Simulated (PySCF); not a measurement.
Here is a job for PySCF.
```python
from pyscf import gto, scf, dft

mol = gto.Mole()
mol.atom = '''
    O    -0.262395    1.207920   -0.014006
    C    -0.414676    0.016799    0.000615
    N     0.434856   -0.993775    0.011091
    H     0.095012   -1.939934    0.023137
    H     1.448207   -0.867797    0.007580
'''
mol.basis = '3-21g'
mol.charge = 0
mol.spin = 1
mol.verbose = 5
mol.build()

mf = dft.UKS(mol)
mf.xc = 'b97m_v'
mf.kernel()
mf.analyze()
```

**Question.** What does this run give for the nuclear repulsion energy, <S^2>, total energy, number of basis functions, dipole moment?

**Answer.** 
```json
{
 "nuclear_repulsion_energy": "64.4542 Eh",
 "<S^2>": "0.752",
 "total_energy": "-168.2613 Eh",
 "number_of_basis_functions": "31",
 "dipole_moment": "3.78 D"
}
```

These values belong to the state on which the SCF converged, which isn't shown to be the lowest.
